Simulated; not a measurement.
Results of a calculation; reference values are marked as such.
Species: neutral thulium. Configuration: [Xe] 4f13 6s2.

Code: a radial shooting solver on a logarithmic mesh with Libxc functionals. Model: scalar-relativistic Kohn-Sham, r2SCAN, spin-polarised, spherical densities, finite nucleus; open shells are filled with parallel spins first (spin-orbit coupling, left out, can overturn this in heavy ions); meta-GGA in the generalised Kohn-Sham scheme; Fermi nuclear charge, rms radius 5.2256 fm.

Energy parts (Ry):
part                       energy
total                 -27134.8103
kinetic                29489.1704
electron-nucleus      -66690.8185
Hartree                10638.0618
exchange-correlation    -571.2239

Orbitals (lengths in bohr, moments of r in powers of bohr; <r^-3> diverges for s and p1/2; r(90%) holds 90 % of the orbital's charge):
| orbital | occ. | eigenvalue (Ry) | r(90%) | <r^-3> | <r^2> |
|---|---|---|---|---|---|
| 1s up | 1 | -4362.828 | 0.0363 | - | 0.0005487 |
| 1s down | 1 | -4362.828 | 0.0363 | - | 0.0005487 |
| 2s up | 1 | -737.8194 | 0.131 | - | 0.008514 |
| 2s down | 1 | -737.8193 | 0.131 | - | 0.008514 |
| 2p up | 3 | -651.2308 | 0.123 | 15130 | 0.006947 |
| 2p down | 3 | -651.2304 | 0.123 | 15130 | 0.006947 |
| 3s up | 1 | -166.4939 | 0.324 | - | 0.05567 |
| 3s down | 1 | -166.4509 | 0.323 | - | 0.05566 |
| 3p up | 3 | -140.1424 | 0.329 | 3291 | 0.05617 |
| 3p down | 3 | -140.0993 | 0.329 | 3292 | 0.05615 |
| 3d up | 5 | -107.5738 | 0.311 | 432.9 | 0.04689 |
| 3d down | 5 | -107.5408 | 0.311 | 433.1 | 0.04687 |
| 4s up | 1 | -33.19049 | 0.715 | - | 0.2800 |
| 4s down | 1 | -33.10155 | 0.715 | - | 0.2800 |
| 4p up | 3 | -24.49277 | 0.768 | 738.7 | 0.3177 |
| 4p down | 3 | -24.40468 | 0.768 | 738.2 | 0.3177 |
| 4d up | 5 | -12.88886 | 0.859 | 82.02 | 0.3797 |
| 4d down | 5 | -12.80122 | 0.860 | 81.95 | 0.3800 |
| 5s up | 1 | -4.06055 | 1.78 | - | 1.709 |
| 5s down | 1 | -4.02230 | 1.79 | - | 1.721 |
| 5p up | 3 | -2.06506 | 2.16 | 90.17 | 2.451 |
| 5p down | 3 | -2.04054 | 2.17 | 88.87 | 2.473 |
| 6s up | 1 | -0.29250 | 5.96 | - | 18.36 |
| 6s down | 1 | -0.29012 | 6.00 | - | 18.57 |
| 4f up | 7 | -0.26168 | 1.40 | 11.47 | 0.8959 |
| 4f down | 6 | -0.18539 | 1.43 | 11.33 | 0.9461 |

The highest occupied level is 4f down at -2.522 eV. The spin density at the nucleus is 2.436 e/bohr^3 (1s 0.003, 2s -0.159, 3s -4.425, 4s 1.398, 5s 5.154, 6s 0.465). Summed over all electrons, <r^2> = 74.33 bohr^2, which gives a Langevin (diamagnetic) susceptibility term of -58.9 x 10^-6 cm^3/mol. For comparison, the ionisation energy in NIST's Atomic Spectra Database is 6.184 eV (measured). In exact Kohn-Sham theory the highest level is minus the ionisation energy, but local and semilocal functionals leave it too shallow, through self-interaction and a potential that decays too fast; potentials with the right tail come closer. The electron density at the nucleus is 1.002e+06 e/bohr^3 (large components only).

Time and hardware: the run behind this took 0.88 s of wall time on one thread (processor not recorded).
